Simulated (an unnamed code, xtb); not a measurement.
## Two isomers of C3H4BFO3

Structure I: `B[C@@H]1OC(=O)O[C@@H]1F`, a singlet. Structure II: `B[C@@H]1OC(=O)O[C@H]1F`, a singlet. Both are isolated molecules in the gas phase, relaxed with PBE0-D3(BJ)/def2-SVP; the shapes shown needn't be the lowest conformers.

I (Å):

```json
{"atom": "C", "x (Å)": "-0.4437", "y (Å)": "-0.7777", "z (Å)": "1.1743"}
{"atom": "C", "x (Å)": "1.0501", "y (Å)": "-2.2193", "z (Å)": "0.2512"}
{"atom": "C", "x (Å)": "-0.7855", "y (Å)": "-2.2140", "z (Å)": "1.5643"}
{"atom": "B", "x (Å)": "-1.7310", "y (Å)": "-0.0485", "z (Å)": "0.6445"}
{"atom": "F", "x (Å)": "-1.8995", "y (Å)": "-2.6159", "z (Å)": "0.8659"}
{"atom": "O", "x (Å)": "0.5904", "y (Å)": "-0.9623", "z (Å)": "0.2109"}
{"atom": "O", "x (Å)": "1.9571", "y (Å)": "-2.6575", "z (Å)": "-0.3654"}
{"atom": "O", "x (Å)": "0.3047", "y (Å)": "-2.9434", "z (Å)": "1.1481"}
{"atom": "H", "x (Å)": "-1.8278", "y (Å)": "0.2790", "z (Å)": "-0.5081"}
{"atom": "H", "x (Å)": "-2.5991", "y (Å)": "0.1940", "z (Å)": "1.4449"}
{"atom": "H", "x (Å)": "-0.0217", "y (Å)": "-0.2413", "z (Å)": "2.0448"}
{"atom": "H", "x (Å)": "-0.9804", "y (Å)": "-2.3920", "z (Å)": "2.6306"}
```

II (Å):

```xyz
12

C     0.4745    0.9845   -0.1330
C    -1.1331    0.2098    1.2689
C     0.6237    1.6388    1.2468
B     0.2456    1.9066   -1.3748
F     1.6955    1.1307    1.9101
O    -0.5272   -0.0028    0.0934
O    -2.0487   -0.3971    1.7041
O    -0.5415    1.2729    1.8955
H    -0.6065    1.6556   -2.1859
H     0.9995    2.8375   -1.5234
H     1.4339    0.4704   -0.3520
H     0.7173    2.7341    1.2506
```

Estimate E(II) − E(I) at the level CCSD(T)/def2-SVP + ΔMP2/def2-TZVPP.

Calculated at CCSD(T)/def2-SVP + ΔMP2/def2-TZVPP: E(II) − E(I) = +2.1 kcal/mol, so structure I lies lower.

The same difference at several levels:

```tsv
level	geometry	E(II) − E(I) (kcal/mol)	departure from the last row (kcal/mol)	job, with rough time for the two
GFN2-xTB	GFN2-xTB	+0.3	−1.9	optimisation
HF/STO-3G	GFN2-xTB	+1.4	−0.8	single point, 1.4 s
r2SCAN-D4/def2-SVP	GFN2-xTB	+2.6	+0.4	single point, 11 s
PBE0-D3(BJ)/def2-SVP	PBE0-D3(BJ)/def2-SVP	+2.6	+0.4	optimisation, 3.3 min
HF/def2-SVP	PBE0-D3(BJ)/def2-SVP	+2.5	+0.4	part of the CCSD(T) run
MP2/def2-SVP	PBE0-D3(BJ)/def2-SVP	+3.2	+1.1	part of the CCSD(T) run
CCSD(T)/def2-SVP	PBE0-D3(BJ)/def2-SVP	+3.2	+1.1	single point
CCSD(T)/def2-SVP + ΔMP2/def2-TZVPP	PBE0-D3(BJ)/def2-SVP	+2.1		single point, 4.1 min
```

As drawn, both hold the same kinds of bond in the same numbers.

GFN2-xTB finds them nearly level. The largest departure from CCSD(T)/def2-SVP + ΔMP2/def2-TZVPP is that of GFN2-xTB, 1.9 kcal/mol. The last row adds to CCSD(T) the change of the MP2 difference between the two basis sets, here −1.1 kcal/mol.

With thermal terms from frequencies at re-optimised GFN2-xTB minima (ideal gas, soft modes damped towards free rotors, one conformer each, 298.15 K, 1 atm): on the last row, ΔE + ΔZPE = +2.1, ΔH = +2.1, ΔG = +2.0 kcal/mol.

The correlated steps freeze 8 core orbitals. Codes used: unnamed code, xtb 6.7.1; the last row on 2 threads of AMD EPYC (Zen 3) on a shared host.
